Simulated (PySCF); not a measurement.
# Computed vibrations of [La(CO)2]3+

[La(CO)2]3+ (singlet). PySCF 2.14.0, RKS BP86, La lcecp-1-SVP with ECP46, C def2-SVP, O def2-SVP; non-relativistic Hamiltonian with scalar-relativistic core potentials where named; density fitting; no spin-orbit coupling. Central differences of gradients.

```xyz
5

La    0.0000    0.0000    0.0000
C     0.0000    0.0000    2.8201
O     0.0000    0.0000    3.9482
C     0.0000    0.0000   -2.8201
O     0.0000    0.0000   -3.9482
```

Run from Python with OMP_NUM_THREADS=2. Where DIIS fails, smearing, a level shift and second-order steps follow.
It took 20 s on 2 threads of Arm Neoverse V1, on a shared host.

Task: What are the harmonic wavenumbers and infrared intensities?

Result: Modes are labelled in D∞h; negative numbers are unstable modes, those under 60 cm⁻¹ near the noise; a finer grid moves soft modes by up to 10 cm⁻¹.
| cm⁻¹ | km/mol | symmetry |
| --- | --- | --- |
| -46 | – | πu |
| -46 | – | πu |
| 204 | 0.0 | σg+ |
| 219 | 0.2 | πu |
| 219 | 0.2 | πu |
| 227 | 45.9 | σu+ |
| 236 | 0.0 | πg |
| 236 | 0.0 | πg |
| 2260 | 7.2 | σu+ |
| 2260 | 0.0 | σg+ |

Task: Is this a minimum?

Result: Probably not: 2 unstable, though so soft as to be near the noise; the lowest moves the atoms so:
```
La   0.00  0.20  0.00
C    0.00 -0.43  0.00
O    0.00 -0.55  0.00
C    0.00 -0.43  0.00
O    0.00 -0.55  0.00
```
